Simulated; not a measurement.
Series: Si29H36 with surface Si-H replaced by Si-NH2. Isolated molecules, 0 K electronic values unless said otherwise. Each species was relaxed from one start; no search for lower structures was made at this level.

The HOMO from two functionals at the same geometries (PBE-D3(BJ)/def2-SVP), both: PBE-D3(BJ)/def2-SVP and PBE0-D3(BJ)/def2-SVP.

| species | PBE0-D3(BJ)/def2-SVP (eV) |
|---|---|
| 0 of 12 monohydride sites (Si29H36 nanodot) | -7.17 |
| 1 of 12 monohydride sites (Si29H35(NH2)1 nanodot, groups spread as far apart as possible) | -6.75 |
| 2 of 12 monohydride sites (Si29H34(NH2)2 nanodot, groups spread as far apart as possible) | -6.62 |
| 4 of 12 monohydride sites (Si29H32(NH2)4 nanodot, groups spread as far apart as possible) | -6.54 |

### Question
What does PBE-D3(BJ)/def2-SVP give for each?

### Answer

- 0 of 12 monohydride sites (Si29H36 nanodot): -6.21
- 1 of 12 monohydride sites (Si29H35(NH2)1 nanodot, groups spread as far apart as possible): -5.64
- 2 of 12 monohydride sites (Si29H34(NH2)2 nanodot, groups spread as far apart as possible): -5.52
- 4 of 12 monohydride sites (Si29H32(NH2)4 nanodot, groups spread as far apart as possible): -5.44
Over these rows, drawn at random from the members with no instability flagged (it was tested for open shells, ions and some series alone), PBE minus PBE0-D3(BJ): mean +1.07 eV, from +0.96 eV to +1.12 eV.
